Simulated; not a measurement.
Series: fullerene cages with the fewest fused pentagons. Gas-phase values, no solvent. Each species was relaxed from one start; no search for lower structures was made at this level. Strings in code marks are SMILES.

All values below come from PBE-D3(BJ)/def2-SVP // GFN2-xTB. All candidates: neutral, multiplicity 1.

```
Property                                  Result
--------------------------------------  --------
HOMO                                    -5.61 eV
LUMO                                    -4.85 eV
vertical electron affinity (Delta-SCF)   3.09 eV
```

Problem. Say which member has these values.
A. C32 fullerene with 15 fused pentagon pairs (ring spiral 1 2 3 5 7 9 10 12 14 16 17 18) `c12c3c4c5c1c1c6c2c2c3c3c7c8c9c%10c%11c%12c%13c%10c%10c9c3c4c%10c5c%13c1c%12c6c(c%118)c27`
B. C44 fullerene with 8 fused pentagon pairs (ring spiral 1 2 4 7 9 12 13 16 18 21 23 24)
C. C40 fullerene with 10 fused pentagon pairs (ring spiral 1 2 4 7 9 11 13 15 17 19 20 22)

Solution. B, C44 fullerene with 8 fused pentagon pairs (ring spiral 1 2 4 7 9 12 13 16 18 21 23 24). The others give C40 fullerene with 10 fused pentagon pairs (ring spiral 1 2 4 7 9 11 13 15 17 19 20 22): -5.42 eV, -4.59 eV, 2.77 eV; C32 fullerene with 15 fused pentagon pairs (ring spiral 1 2 3 5 7 9 10 12 14 16 17 18) `c12c3c4c5c1c1c6c2c2c3c3c7c8c9c%10c%11c%12c%13c%10c%10c9c3c4c%10c5c%13c1c%12c6c(c%118)c27`: -5.88 eV, -4.50 eV, 2.53 eV
